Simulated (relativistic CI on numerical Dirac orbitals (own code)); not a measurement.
# Hs⁴²⁺: q coefficients and field-shift factors

Calculated at this level of theory: Dirac-Coulomb-Breit CI, orbitals from a KLI potential per configuration, derivatives by finite differences, unscaled Slater integrals, QED left out (own radial code, finite nucleus).

Configuration list (outside the closed core [Kr] 4d10 4f14): 5s2 5p4, 5s 5p5, 5s2 5p3 5d, 5p6, 5s2 5p2 5d2, 5s2 5p3 5f, 5s 5p4 5d, 5s2 5p2 5f2. Levels of other configurations are missing.

With x = (α/α₀)² − 1 an excitation energy changes as ω = ω₀ + qx; K = 2q/ω₀ is the relative enhancement. Terms are leading LS components, so labels can repeat. The field-shift factor is F = δν/δ⟨r²⟩ for the transition from the lowest level.

Lowest level 5s2 5p4 3P_2.

```
           Level  ω₀ (cm⁻¹)   q (cm⁻¹)       K  F (GHz/fm²)
    5s2 5p4 1S_0      61596       2078  0.0675         9.23
5s2 5p3 5d 3D°_2    1263685      69460    0.11          225
5s2 5p3 5d 3P°_0    1282673      69170   0.108          234
5s2 5p3 5d 3D°_1    1291127      78190   0.121          171
5s2 5p3 5d 3F°_3    1292118      72090   0.112          238
5s2 5p3 5d 3F°_4    1553189     356600   0.459          314
5s2 5p3 5d 3D°_2    1589271     380200   0.478          159
    5s2 5p4 3P_1    1644315  2.766e+06    3.36        -4180
5s2 5p3 5d 3D°_3    1666348     368700   0.443          290
    5s2 5p4 1D_2    1672485  2.756e+06     3.3        -4160
5s2 5p3 5d 3D°_1    1689459     372100    0.44          262
5s2 5p2 5d2 3F_2    2529703     163300   0.129          339
    5s 5p5 3P°_2    2533346  2.974e+06    2.35       -20300
5s2 5p2 5d2 3P_0    2588728     168300    0.13          333
    5s 5p5 1P°_1    2624005  2.961e+06    2.26       -19400
5s2 5p2 5d2 3F_3    2849860     463900   0.326          375
5s2 5p2 5d2 1G_4    2873958     448400   0.312          391
5s2 5p2 5d2 3P_2    2876321     464200   0.323          370
5s2 5p3 5d 3F°_2    2882681  2.842e+06    1.97        -3950
5s2 5p3 5d 3D°_1    2883630  2.846e+06    1.97        -4190
5s2 5p3 5d 5D°_0    2890378  2.851e+06    1.97        -4000
5s2 5p2 5d2 3P_1    2890586     470600   0.326          340
5s2 5p3 5d 3G°_3    2909918  2.841e+06    1.95        -3940
```

At this charge energies of transitions that change n are usually good to better than 1 %, and those within a shell (Δn = 0) to a few per cent.
